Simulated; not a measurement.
`F[SiH](Cl)C(F)(F)F` + `O[Si](O)(Cl)[SiH2]Cl` → `O[Si](O)(Cl)[SiH](F)Cl` + `FC(F)(F)[SiH2]Cl`  (redistribution)

Isolated molecules relaxed with PBE0-D4/def2-TZVP; ΔE leaves out vibrations. CBS: MP2 limit from def2 TZ/QZ plus the TZ coupled-cluster correction, frozen cores. Functionals use def2-TZVPP. One conformer a species, not always the lowest.

Q: Is it downhill or uphill in electronic energy at CCSD(T)/CBS, and by how much? (Estimate.)

A: Computed: Uphill: ΔE = +4.4 kJ/mol.

Q: What do these levels give: PBE-D4, ωB97M-V, r2SCAN, PBE0, MP2/def2-TZVPP, SCS-MP2/def2-TZVPP? (Estimate.)

A: Computed: PBE-D4 3.7, ωB97M-V 4.7, r2SCAN 5.2, PBE0 4.5, MP2/def2-TZVPP 5.6, SCS-MP2/def2-TZVPP 4.8 kJ/mol.

Largest T1 diagnostic among the species: 0.012.

Wall times of runs on species here: PBE0-D4/def2-TZVP vibrational analysis (2 runs), 2.7 to 3.5 min each. They ran on 4 threads of Arm Neoverse N1 (where recorded). Some shared hosts; development build.
